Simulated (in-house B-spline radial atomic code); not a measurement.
## Response and correlation of Bk XCII (Bk91+)

Closed shell [He] 2s2 (2p1/2)2. Computed with an all-electron radial atomic-structure program (B-spline basis): Dirac-Hartree-Fock, relativistic RPA (time-dependent Dirac-Hartree-Fock) for the response and second-order many-body perturbation theory for correlation, no-pair Dirac-Coulomb Hamiltonian, finite nucleus.

The shells are closed in jj coupling only; the real ground state mixes other jj configurations.

Command:
```bash
python run_mb.py task.json out
```
Settings (nuclear radius in fm, box in bohr, cutoff in hartree; a minus after a letter marks j = l - 1/2):
```
basis_form          2
Z                   97
core_configuration  [He] 2s2 2p-2
rms_radius          5.81532
mass_number         247
speed_of_light      137.036
box_radius          1.208
lmax                7
intervals           53
virtual_cutoff      235225.0
```

Cost of the run: 0.4 s on 1 thread of Intel(R) Xeon(R) Platinum 8488C (shared host).

```csv
"multipole (bohr³, bohr⁵, bohr⁷)",uncoupled,coupled RPA
dipole,1.2599e-05,?
quadrupole,2.8758e-08,2.9704e-08
octupole,1.023e-10,1.0323e-10
```

Q: What is the coupled dipole polarisability?

A: 1.2933e-05 atomic units, +3 % against the uncoupled value.

Q: Which subshells carry the dipole polarisability?

A: 2s1/2 84.7 %, 2p1/2 15.0 %, 1s1/2 0.3 %.

Q: What does the dipole shielding factor come to?

A: The dipole shielding factor is 0.062, against the exact N/Z = 6/97 = 0.062 of the non-relativistic theorem.

Dipole polarisability at imaginary frequency:

| u (Eh) | α(iu) (bohr³) |
| --- | --- |
| 0 | 1.293e-05 |
| 44.1 | 1.253e-05 |
| 132 | 1.021e-05 |
| 265 | 6.801e-06 |
| 441 | 4.431e-06 |
| 882 | 2.201e-06 |
| 1760 | 8.837e-07 |
| 4410 | 1.984e-07 |

Q: What dispersion coefficients follow for two such ions (the dispersion part alone)?

A: C6 = (3/π)∫α(iu)²du = 3.867e-08 hartree·bohr⁶ and C8 = 5.838e-10 hartree·bohr⁸.

Lowest J = 1 odd-parity excitations:

```
energy (eV)  oscillator strength  leading channel  weight
     5883.6                0.458     2s1/2 → p3/2     1.0
      20432               0.0292     2p1/2 → s1/2   0.999
      21029                 0.28     2s1/2 → p1/2   0.999
      22280                0.943     2p1/2 → d3/2   0.999
      22615                0.191     2s1/2 → p3/2   0.999
      27388              0.00693     2p1/2 → s1/2     1.0
      27892               0.0661     2s1/2 → p1/2   0.999
      28146                0.211     2p1/2 → d3/2   0.999
```

Second-order correlation energy by the highest angular momentum of the excited pair (hartree): s -0.03484, p -0.1565, d -0.0778, f -0.01471, g -0.004305, h -0.001721, i -0.0008045, k -0.0004279.

Q: What is the second-order correlation energy at the partial-wave limit?

A: The listed waves sum to -0.29111 hartree; extrapolating the increments as (l + 1/2)⁻⁴ gives -0.29199 hartree, -1.32 eV per electron.
